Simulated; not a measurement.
Two structures of CH9NSSi, singlet, reached by relaxing down either side of one saddle point (PBE0-D4/def2-TZVP). Energies are electronic, without zero-point energy. Program: an electronic-structure code. Basis: def2-TZVPP and def2-QZVPP. Cores are frozen in the correlated methods. Extrapolation: Hartree–Fock as exp(−7.88 √X), correlation as X^−2.97. First:

Si1  (-1.496, -0.768, -0.339)
S2  (-0.496, -1.486, 1.416)
H3  (-1.000, -1.356, -1.607)
H4  (-2.893, -1.279, -0.174)
H5  (-1.617, 0.709, -0.421)
H6  (1.711, -0.560, -0.406)
N7  (1.018, 0.162, -0.562)
C8  (1.291, 1.336, 0.255)
H9  (-1.579, -2.087, 1.935)
H10  (1.044, 0.390, -1.548)
H11  (0.498, 2.070, 0.100)
H12  (2.253, 1.818, 0.044)
H13  (1.269, 1.051, 1.307)
(Å)

Second:

Si1  (-1.289, 0.014, -1.054)
S2  (1.042, -2.383, 1.608)
H3  (-1.363, -1.123, -2.006)
H4  (-2.040, -0.283, 0.194)
H5  (-1.924, 1.211, -1.682)
H6  (0.767, -1.462, 0.652)
N7  (0.374, 0.224, -0.633)
C8  (0.789, 1.257, 0.301)
H9  (-0.085, -2.104, 2.281)
H10  (1.043, 0.074, -1.373)
H11  (0.827, 2.259, -0.143)
H12  (1.772, 1.026, 0.718)
H13  (0.088, 1.291, 1.138)
(Å)

**Question.** Which bonds change from the first to the second?

**Answer.** SiH₄S ([SiH3][SH]) + CH₅N ([CH3][NH2]) → CH₇NSi ([CH3][NH][SiH3]) + H₂S; bonds formed: Si1–N7, S2–H6; bonds broken: Si1–S2, H6–N7.

**Question.** Give the saddle point's structure and its height above each. (An estimate is asked for; the value comes from the calculation.)

**Answer.** The calculation gives: 91.7 kJ/mol above the first and 72.6 kJ/mol above the second (CCSD(T) at an estimated basis limit (MP2 extrapolated from triple and quadruple zeta, plus CCSD(T) − MP2 in triple zeta)).
Si1  (-1.168, -0.319, -0.789)
S2  (0.077, -2.372, 0.922)
H3  (-1.289, -1.524, -1.625)
H4  (-1.993, -0.155, 0.419)
H5  (-1.491, 0.851, -1.676)
H6  (0.805, -0.868, 0.114)
N7  (0.600, 0.089, -0.453)
C8  (0.819, 1.263, 0.403)
H9  (-0.119, -1.762, 2.103)
H10  (1.145, 0.150, -1.310)
H11  (0.351, 2.152, -0.022)
H12  (1.886, 1.440, 0.535)
H13  (0.376, 1.056, 1.379)
(Å)

T1 diagnostic: at most 0.011.

Labels in which every atom is bracketed show which atoms are joined, not bond orders.

For scale, one of the runs: CCSD(T)/def2-TZVPP, 272 basis functions, launched by `dft run in.yaml --threads 8 --pin off --events-out ev --progress --plain --max-ram 19148MiB`. Hardware: 8 CPU threads of an AMD EPYC 7R43, shared host. Wall time 58 s; peak host memory 6.9 GiB.
